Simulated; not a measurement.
Values are calculated unless marked as measured or tabulated.
Species: Am77+. Configuration: [Ar].

Level of theory: scalar-relativistic Kohn-Sham, r2SCAN, spin-polarised, spherical densities, finite nucleus; meta-GGA in the generalised Kohn-Sham scheme; Fermi nuclear charge, rms radius 5.9048 fm (a radial shooting solver on a logarithmic mesh with Libxc functionals).

Energy parts (eV):
part                       energy
total                  -624496.83
kinetic                 776991.24
electron-nucleus      -1450279.26
Hartree                  55527.70
exchange-correlation     -6736.51

Orbitals (lengths in bohr, moments of r in powers of bohr; <r^-3> diverges for s and p1/2; r(max) is where P^2 peaks):
[
 {"orbital": "1s", "occ.": "2", "eigenvalue (eV)": "-132390.8", "<r^-3>": "-", "r(max)": "0.007661", "<r>": "0.01301", "<r^4>": "1.649e-07"},
 {"orbital": "2s", "occ.": "2", "eigenvalue (eV)": "-30469.30", "<r^-3>": "-", "r(max)": "0.04578", "<r>": "0.05417", "<r^4>": "0.00002137"},
 {"orbital": "2p", "occ.": "6", "eigenvalue (eV)": "-26241.23", "<r^-3>": "55490", "r(max)": "0.03942", "<r>": "0.05079", "<r^4>": "0.00001976"},
 {"orbital": "3s", "occ.": "2", "eigenvalue (eV)": "-11957.62", "<r^-3>": "-", "r(max)": "0.1259", "<r>": "0.1335", "<r^4>": "0.0006129"},
 {"orbital": "3p", "occ.": "6", "eigenvalue (eV)": "-10744.59", "<r^-3>": "15740", "r(max)": "0.1279", "<r>": "0.1358", "<r^4>": "0.0006936"},
 {"orbital": "3d", "occ.": "0", "eigenvalue (eV)": "-9915.639", "<r^-3>": "1751", "r(max)": "0.1029", "<r>": "0.1215", "<r^4>": "0.0004787"},
 {"orbital": "4s", "occ.": "0", "eigenvalue (eV)": "-6212.507", "<r^-3>": "-", "r(max)": "0.2541", "<r>": "0.2528", "<r^4>": "0.007185"}
]

The highest occupied level is 3p at -10744.6 eV. The density falls to 0.001 e/bohr^3 at r = 0.45 bohr. The electron density at the nucleus is 8.706e+06 e/bohr^3 (large components only). For comparison, the ionisation energy in NIST's Atomic Spectra Database is 10490 eV (theoretical). In exact Kohn-Sham theory the highest level is minus the ionisation energy; the functional's error, spin-orbit coupling or QED terms that a run lacks, the filling of open shells and the uncertainty of a tabulated value can all part the two.

Beside tabulated values, note that scalar-relativistic runs lack spin-orbit coupling.

Cost: the calculation behind this took 0.12 s (wall time) on one thread (processor not recorded).
